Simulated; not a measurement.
`C[C](F)(F)[GeH3]` + propene → `C=C[CH2][GeH3]` + `CC(F)F`  (formal exchange of groups at a Ge–C bond)

Computed with an electronic-structure code on PBE0-D4/def2-TZVP structures; ΔE is electronic, products minus reactants. CBS: MP2 limit from def2 TZ/QZ plus the TZ coupled-cluster correction, frozen cores. Functionals use def2-TZVPP. B3LYP here is the variant with VWN-RPA as its local correlation; programs differ in this. For Ge outer-core shells are correlated without core-valence functions, which leaves a few kJ/mol of doubt a bond. Scalar relativity is left out up to krypton. One conformer a species, not always the lowest.

`C[C](F)(F)[GeH3]`:

Cartesian coordinates in Å:
```
C 0.757 1.252 0.030
C 0.260 -0.036 0.618
F -0.415 0.236 1.780
F 1.337 -0.804 0.981
Ge -0.930 -1.142 -0.554
H 1.338 1.055 -0.872
H 1.391 1.759 0.761
H -0.085 1.899 -0.223
H -0.157 -1.501 -1.831
H -1.324 -2.406 0.217
H -2.171 -0.311 -0.909
```

`C=CC`:

```xyz
9

C    -0.329    0.767    1.106
C    -0.222    0.463   -0.180
C     0.356   -0.801   -0.716
H     0.012    0.085    1.879
H    -0.761    1.706    1.433
H    -0.578    1.179   -0.918
H    -0.377   -1.341   -1.323
H     1.211   -0.596   -1.368
H     0.688   -1.461    0.088
```

`C=C[CH2][GeH3]`:

Z-matrix (Å, degrees):
```
C
C 1 1.485
Ge 1 1.972 2 111.2
H 1 1.092 2 111.4 3 -120.3
H 1 1.094 2 111.3 3 119.1
C 2 1.328 1 125.4 3 106.3
H 2 1.089 1 115.9 3 -71.9
H 3 1.539 1 109.6 2 54.3
H 3 1.540 1 110.3 2 174.2
H 3 1.537 1 109.5 2 -65.3
H 6 1.086 2 121.5 1 1.7
H 6 1.083 2 121.4 1 -178.3
```

`CC(F)F`:

Z-matrix (Å, degrees):
```
C
C 1 1.497
H 1 1.091 2 109.4
H 1 1.091 2 109.9 3 -120.0
H 1 1.090 2 109.9 3 120.0
F 2 1.361 1 110.3 3 58.9
F 2 1.361 1 110.3 3 -59.0
H 2 1.095 1 114.0 3 180.0
```

| level | ΔE (kcal/mol) | difference from CCSD(T)/CBS |
| --- | --- | --- |
| PBE-D4 | -5.1 | 1.3 |
| r2SCAN-D4 | -5.3 | 1.1 |
| PBE0-D4 | -6.3 | 0.1 |
| B3LYP-D4 | -5.5 | 0.9 |
| ωB97X-V | -5.5 | 0.9 |
| ωB97M-V | -5.5 | 0.9 |
| B2PLYP | -6.2 | 0.2 |
| PBE | -5.1 | 1.3 |
| r2SCAN | -5.3 | 1.1 |
| PBE0 | -6.3 | 0.1 |
| B3LYP | -5.5 | 0.9 |
| HF/def2-TZVPP | -8.0 | -1.6 |
| MP2/def2-TZVPP | -7.8 | -1.4 |
| SCS-MP2/def2-TZVPP | -7.5 | -1.1 |
| CCSD/def2-TZVPP | -7.0 | -0.6 |
| CCSD(T)/def2-TZVPP | -6.8 | -0.4 |
| HF/def2-QZVPP | -7.9 | -1.5 |
| MP2/def2-QZVPP | -7.6 | -1.2 |
| SCS-MP2/def2-QZVPP | -7.2 | -0.8 |
| HF/CBS(def2) | -7.9 | -1.5 |
| MP2/CBS(def2) | -7.4 | -1.0 |
| CCSD/CBS(def2) | -6.6 | -0.2 |
| CCSD(T)/CBS | -6.4 | 0 |

Largest T1 diagnostic among the species: 0.012.

From PBE to PBE0 (25 % exact exchange), in def2-TZVPP and without D4, ΔE moves by −1.2 kcal/mol.

CCSD(T)/CBS has its own doubt, a few kJ/mol and more with outer-core shells, so smaller differences from it don't rank the levels.

Wall times of runs on species here (8 to 12 atoms): PBE-D4/def2-TZVPP single point (4 runs), 1.1 to 2.8 s each; B3LYP-D4/def2-TZVPP single point (4 runs), 1.4 to 5.5 s each; B97M-V/def2-TZVPP single point (3 runs), 3.1 to 8 s each; wB97M-V/def2-TZVPP single point (4 runs), 3.3 to 13 s each; PBE0-D4/def2-TZVP relaxation (4 runs), 15 to 30 s each; PBE0-D4/def2-TZVP vibrational analysis (3 runs), 38 s to 1.8 min each. They ran on 2 to 4 threads of Arm Neoverse V2 or Intel Xeon Platinum 8488C (where recorded). Some hosts were shared, so the times are rough. The program was a development build.
